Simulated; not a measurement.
```yaml
crystal:
  periodic: [false, false, false]
  atoms:
    - {symbol: Nb, position_ang: [0.003685, 0.002917, -0.289780]}
    - {symbol: N, position_ang: [-0.016387, -0.011860, 2.142007]}
    - {symbol: H, position_ang: [-0.733517, -0.647448, 2.488196]}
    - {symbol: H, position_ang: [-0.213347, 0.911294, 2.524499]}
    - {symbol: H, position_ang: [0.876637, -0.319953, 2.522913]}
    - {symbol: C, position_ang: [0.005586, -0.005894, -2.334647]}
    - {symbol: O, position_ang: [0.004999, -0.012998, -3.509230]}
    - {symbol: C, position_ang: [2.114359, 0.001659, -0.367414]}
    - {symbol: O, position_ang: [3.279808, 0.005653, -0.483774]}
    - {symbol: C, position_ang: [-2.107407, 0.025998, -0.372322]}
    - {symbol: O, position_ang: [-3.272168, 0.043652, -0.494193]}
    - {symbol: C, position_ang: [0.022773, 2.111876, -0.396234]}
    - {symbol: O, position_ang: [0.036265, 3.274591, -0.537116]}
    - {symbol: C, position_ang: [-0.000923, -2.108016, -0.378910]}
    - {symbol: O, position_ang: [-0.000374, -3.271492, -0.513995]}
basis:
  gaussian: {orbitals: def2-TZVPD}
magnetization: {spin_polarized: true, initial_magnetization: 1}
hamiltonian: {xc: pbe0, dispersion: d4}
scf: {omitted_lower_state_checks: [starts]}
output: {orbitals: {seedname: orbitals}}
```

```sh
$ dft run in.yaml --threads 4 --pin off --events-out ev --progress --plain --max-ram 6963MiB
```

Question: Does this run fit into the memory that it is given?

Answer: No. It has 489 basis functions, and the program plans for 7.42 GiB where 6.79 GiB are given.

Run time: the PBE0-D4/def2-TZVPD single point behind this (15 atoms in its input) lasted 12 s of wall time on 4 threads of Arm Neoverse V1. The host was shared with other jobs. The program was a development build.
